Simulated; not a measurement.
Nb(C5H4Me)2H2 (C₁₂H₁₆Nb), relaxed as a doublet with UKS PBE-D4/def2-SVP, starting from the GFN2-xTB geometry. Force threshold 0.03 eV/Å.

In the def2 sets Nb takes a core potential; there is no spin–orbit coupling.

Start:

Cartesian coordinates in Å:
```
Nb -0.153 -0.117 -0.242
C 1.027 1.418 -1.913
C 0.489 1.901 -3.226
C 0.975 2.120 -0.679
C 1.752 1.420 0.260
C 2.298 0.289 -0.379
C 1.858 0.283 -1.713
H 0.285 1.059 -3.887
H 1.216 2.555 -3.712
H -0.434 2.460 -3.077
H 0.523 3.093 -0.535
H 2.003 1.774 1.253
H 3.044 -0.378 0.038
H 2.201 -0.383 -2.496
C -1.598 -1.200 1.667
C -3.069 -1.047 1.906
C -0.976 -2.278 0.997
C 0.424 -2.128 1.112
C 0.671 -0.970 1.874
C -0.570 -0.379 2.193
H -3.321 -0.006 2.102
H -3.369 -1.643 2.771
H -3.634 -1.388 1.040
H -1.490 -3.126 0.562
H 1.160 -2.869 0.823
H 1.628 -0.685 2.295
H -0.723 0.444 2.881
H -1.533 0.805 -0.379
H -0.684 -1.022 -1.537
```

| step | energy (eV) | largest force component (eV/Å) | SCF passes |
| --- | --- | --- | --- |
| 1 | -14230.7982 | 4.794 | 25 |
| 2 | -14231.4492 | 0.613 | 28 |
| 3 | -14231.6801 | 0.208 | 22 |
| 4 | -14231.8262 | 0.241 | 25 |
| 5 | -14231.8832 | 0.124 | 25 |
| 6 | -14231.9370 | 0.155 | 24 |
| 7 | -14231.9450 | 0.196 | 22 |
| 8 (rejected) | -14231.9163 | 0.637 | 26 |
| 9 | -14231.9505 | 0.018 | 22 |
| 10 | -14231.9547 | 0.111 | 24 |
| 11 | -14231.9598 | 0.237 | 25 |
| 12 | -14231.9638 | 0.215 | 22 |
| 13 | -14231.9711 | 0.131 | 22 |
| 14 | -14231.9785 | 0.119 | 24 |
| 15 | -14231.9829 | 0.219 | 24 |
| 16 | -14231.9878 | 0.092 | 24 |
| 17 | -14231.9911 | 0.067 | 21 |
| 18 | -14231.9943 | 0.054 | 22 |
| 19 | -14231.9955 | 0.038 | 21 |
| 20 | -14231.9958 | 0.020 | 22 |

Force components are those of the run's own axes.

End:

```xyz
29

Nb    0.122   -0.029    0.070
C     0.961    1.229   -1.834
C     0.392    1.268   -3.221
C     0.677    2.158   -0.777
C     1.533    1.872    0.333
C     2.352    0.753   -0.028
C     1.997    0.355   -1.359
H     0.403    0.267   -3.691
H     0.986    1.955   -3.863
H    -0.655    1.628   -3.215
H    -0.059    2.967   -0.829
H     1.559    2.418    1.284
H     3.127    0.293    0.596
H     2.453   -0.459   -1.937
C    -1.475   -1.104    1.552
C    -2.875   -0.658    1.854
C    -1.090   -2.054    0.548
C     0.309   -2.325    0.678
C     0.804   -1.531    1.763
C    -0.293   -0.778    2.299
H    -2.887    0.335    2.342
H    -3.371   -1.382    2.537
H    -3.482   -0.590    0.931
H    -1.769   -2.513   -0.180
H     0.892   -3.019    0.062
H     1.836   -1.516    2.133
H    -0.253   -0.087    3.151
H    -1.329    0.976    0.143
H    -0.863   -0.430   -1.342
```

By distances, no bond broke or formed. The bond that changes most is Nb1–C17, from 2.62 to 2.41 Å (atoms count from 1).

The force fell under the threshold at step 9, but the optimiser went on and released 0.045 eV more. No frequencies were taken in this run, so the end may be a saddle point.

Hardware: 2 threads of AMD EPYC 7R13 on a shared host and a share (18 GiB) of an NVIDIA H100 80GB HBM3. Wall time 85 s, peak host memory 0.98 GiB.
